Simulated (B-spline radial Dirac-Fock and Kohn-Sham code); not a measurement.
## Magnetic form factor of the 4f shell of Th³⁸⁺

System: thorium as Th³⁸⁺, 1s2 2s2 2p6 3s2 3p6 3d10 4s2 4p6 4d10 4f6.

The run's input, task.json:

```json
{"items": [{
  "Z": 90,
  "q": 38,
  "cfg": [[1, 0, 2], [2, 0, 2], [2, 1, 6], [3, 0, 2], [3, 1, 6], [3, 2, 10], [4, 0, 2], [4, 1, 6], [4, 2, 10], [4, 3, 6]],
  "A": 232,
  "rrms": 5.7848,
  "do": ["scatter"],
  "s": [0.0, 0.05, 0.06, 0.07, 0.09, 0.11, 0.13, 0.17, 0.2, 0.25, 0.31, 0.38, 0.47, 0.57, 0.71, 0.87, 1.07, 1.32, 1.63, 2.0, 2.46, 3.03, 3.73],
  "pz": [0, 0.1, 0.2, 0.3, 0.4, 0.5, 0.6, 0.8, 1.0, 1.2, 1.4, 1.6, 1.8, 2.0, 2.5, 3.0, 4.0, 5.0, 7.0, 10.0, 15.0, 20.0, 30.0, 40.0, 60.0, 100.0],
  "hv_scatter": [1000, 2000, 5000, 8047.8, 10000, 30000, 50000, 100000]
}]}
```

Run with: `python xray_run.py task.json out`

These are calculated numbers from a radial finite-basis atomic code; the model is Dirac-Fock orbitals of the configuration average with a finite nucleus. ⟨j_K⟩ is the integral of the 4f radial density with the spherical Bessel function j_K(4πsr), s = sin θ/λ.

```
s (Å⁻¹)    ⟨j0⟩    ⟨j2⟩    ⟨j4⟩    ⟨j6⟩
      0  1.0000  0.0000  0.0000  0.0000
   0.05  0.9978  0.0009  0.0000  0.0000
   0.06  0.9968  0.0013  0.0000  0.0000
   0.07  0.9957  0.0017  0.0000  0.0000
   0.09  0.9929  0.0028  0.0000  0.0000
   0.11  0.9894  0.0042  0.0000  0.0000
   0.13  0.9852  0.0059  0.0000  0.0000
   0.17  0.9748  0.0100  0.0000  0.0000
    0.2  0.9653  0.0138  0.0001  0.0000
   0.25  0.9463  0.0212  0.0002  0.0000
   0.31  0.9186  0.0320  0.0004  0.0000
   0.38  0.8802  0.0467  0.0009  0.0000
   0.47  0.8224  0.0682  0.0021  0.0000
   0.57  0.7496  0.0943  0.0042  0.0001
   0.71  0.6381  0.1317  0.0091  0.0004
   0.87  0.5067  0.1710  0.0180  0.0012
   1.07  0.3516  0.2080  0.0336  0.0033
   1.32  0.1913  0.2293  0.0578  0.0087
```

Radial moments of the shell: ⟨r²⟩ = 0.1196, ⟨r⁴⟩ = 0.02304, ⟨r⁶⟩ = 0.006550 in powers of bohr.
